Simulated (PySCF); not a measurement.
All values below come from PBE-D3(BJ)/def2-TZVP // PBE-D3(BJ)/def2-SVP in PySCF. Isolated molecules, 0 K electronic values unless said otherwise. One relaxed conformer stands for a flexible species; it need not be the lowest. Excitations are Tamm–Dancoff values on a coarser integration grid. The basis has no diffuse functions, so Rydberg states are missing or too high.

Reference species: [Ga(F)3(NH3)] (neutral, multiplicity 1).

```
Property                  Value
----------------------  -------
HOMO–LUMO gap           6.49 eV
S1 oscillator strength    0.000
S1–T1 gap (TDA)         0.15 eV
```

After one change: the HOMO–LUMO gap decreases by 2.01 eV; the S1 oscillator strength stays essentially unchanged; the S1–T1 gap (TDA) increases by 0.19 eV.

**Question.** Name the change that produced these shifts. The new species is one of these.
(A) [Ga(F)3(pyridine)]
(B) [Ga(F)3(O(CH3)2)]
(C) [Ga(F)3(CH3OH)]
(D) [Ga(F)3(CH3CN)]

**Answer.** A, [Ga(F)3(pyridine)]
